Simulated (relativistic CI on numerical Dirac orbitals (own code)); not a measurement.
Calculated at this level of theory: Dirac-Coulomb-Breit CI, KLI orbitals optimised for each configuration, a model potential for QED, unscaled Slater integrals (own radial code, finite nucleus).

Configurations in the expansion (outside the closed core [Ne]): 3s2 3p5, 3s2 3p4 3d, 3s 3p6, 3s 3p5 3d, 3s 3p4 3d2, 3p6 3d, 3s2 3p4 4s, 3s2 3p3 3d 4p, 3s2 3p4 4p, 3s 3p4 3d 4s, 3s2 3p4 4d, 3s2 3p4 4f, 3p6 4s, 3s 3p5 4s, 3p6 4p, 3s 3p5 4p, 3s2 3p4 5s, 3s2 3p3 4s 4p, 3s 3p5 4d, 3s2 3p4 5p, 3p5 3d 4p, 3s 3p5 4f, 3s2 3p4 5d, 3s2 3p4 5f, 3s2 3p4 5g, 3s 3p4 4s2, 3s2 3p4 6s, 3s2 3p4 6p, 3s2 3p3 3d2, 3s2 3p2 3d3, 3s 3p3 3d3, 3s2 3p2 3d2 4s, 3s2 3p2 3d2 4p, 3s2 3p2 3d2 4d, 3p5 3d2, 3p4 3d3, 3p4 3d2 4s, 3p4 3d2 4p, 3p4 3d2 4d, 3s2 3p3 3d 4s, 3s 3p3 3d2 4s, 3s2 3p2 3d 4s2, 3s2 3p2 3d 4s 4p, 3s2 3p2 3d 4s 4d, 3s2 3p3 4s2, 3s 3p3 3d 4s2, 3s2 3p2 4s2 4p, 3s2 3p2 4s2 4d, 3p5 3d 4s, 3p4 3d 4s2, 3p4 3d 4s 4p, 3p4 3d 4s 4d, 3s2 3p3 4p2, 3s2 3p2 3d 4p2, 3s 3p3 3d 4p2, 3s2 3p2 4s 4p2, 3s2 3p2 4p3, 3s2 3p2 4p2 4d. Double excitations out of closed p, d and f shells are left out; levels of such configurations are missing from the list, as are those of other unlisted configurations, and high levels can miss mixing partners. These lack a partner that the ground configuration has and come out too high: 3s2 3p4 4f, 3s 3p5 4p, 3s2 3p4 5s, 3s 3p5 4d, 3s2 3p4 5p.

At this charge energies of transitions that change n are usually good to better than 1 %, and those within a shell (Δn = 0) to a few per cent.

Outline of the computed level scheme of Ts CI. Lowest level of each configuration: 3s2 3p5 2P°_3/2 at 0.00 eV; 3s2 3p4 3d 2D_3/2 at 431.78 eV; 3s2 3p3 3d2 4F°_3/2 at 890.69 eV; 3s2 3p2 3d3 4F_3/2 at 1381.50 eV.

Some strong electric-dipole decays among the lowest 45 levels: 3s2 3p3 3d2 2F°_7/2 → 3s2 3p4 3d 2D_5/2 (1.0e+13 s⁻¹); 3s2 3p4 3d 2D_5/2 → 3s2 3p5 2P°_3/2 (1.0e+13 s⁻¹); 3s2 3p3 3d2 2G°_9/2 → 3s2 3p4 3d 2F_7/2 (8.6e+12 s⁻¹); 3s2 3p3 3d2 2G°_7/2 → 3s2 3p4 3d 4D_5/2 (7.7e+12 s⁻¹); 3s2 3p4 3d 2P_3/2 → 3s2 3p5 2P°_3/2 (7.2e+12 s⁻¹); 3s2 3p3 3d2 2P°_1/2 → 3s2 3p4 3d 2D_3/2 (5.8e+12 s⁻¹); 3s2 3p3 3d2 4F°_9/2 → 3s2 3p4 3d 4F_9/2 (5.5e+12 s⁻¹); 3s2 3p3 3d2 2F°_5/2 → 3s2 3p4 3d 2D_3/2 (5.3e+12 s⁻¹).

LS names give the leading component of a level, which can be under half, so a name can repeat, a term be missing and a line seem to break the LS rules.

The run behind this needed 15 s on one thread of Arm Neoverse V1. The host was shared with other jobs, which can slow a run.
